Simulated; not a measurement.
One start relaxed at several levels (unnamed code in cc-pVTZ; correlated levels with the program's default frozen cores; the program runs unrestricted): [CH2]+, start shape: bent 90.

```xyz
3

C      0.0000     0.0000    -0.4922
H      0.7383     0.0000     0.2461
H     -0.7383     0.0000     0.2461
```
Charge +1, spin multiplicity 2.

FCI started from a stationary point reached with frozen-core CCSD(T)/cc-pVTZ. Bonds are judged by distance (1.2 times the sum of covalent radii, 1.32 for bridging hydrogen, 1.5 where pieces are held stiffly; atoms across a flat four-ring of two O, N, S or halogen bridges, and doubly bridged s-block atoms, are not joined).

The multiplicity alone is fixed; the levels may sit in different spatial states.

```json
[
 {"level": "HF", "first stationary point": "minimum", "lowering from it (kcal/mol)": "0.0", "final structure": "same bonds, bent, 139°", "point group": "C2v", "C–H bonds (Å)": "1.083", "lowest mode (cm⁻¹)": "1063", "rough cost (core-s, shared machine)": "4"},
 {"level": "r2SCAN", "first stationary point": "minimum", "lowering from it (kcal/mol)": "0.0", "final structure": "same bonds, bent, 141°", "point group": "C2v", "C–H bonds (Å)": "1.096", "lowest mode (cm⁻¹)": "915", "rough cost (core-s, shared machine)": "10"},
 {"level": "MP2", "first stationary point": "minimum", "lowering from it (kcal/mol)": "0.0", "final structure": "same bonds, bent, 140°", "point group": "C2v", "C–H bonds (Å)": "1.090", "lowest mode (cm⁻¹)": "1004", "rough cost (core-s, shared machine)": "9"},
 {"level": "CCSD(T)", "first stationary point": "minimum", "lowering from it (kcal/mol)": "0.0", "final structure": "same bonds, bent, 140°", "point group": "C2v", "C–H bonds (Å)": "1.095", "lowest mode (cm⁻¹)": "970", "rough cost (core-s, shared machine)": "60"},
 {"level": "FCI", "first stationary point": "minimum", "lowering from it (kcal/mol)": "0.0", "final structure": "same bonds, bent, 140°", "point group": "C2v", "C–H bonds (Å)": "1.095", "lowest mode (cm⁻¹)": "969", "rough cost (core-s, shared machine)": "8000 (from a pre-relaxed start)"}
]
```

HF: At the end point <S²> = 0.76.
r2SCAN: At the end point <S²> = 0.75.
MP2, CCSD(T): At the end point <S²> of the reference = 0.76.
FCI: Full CI is exact only within this basis and frozen core, and gives the lowest state of the symmetry of its starting determinant.
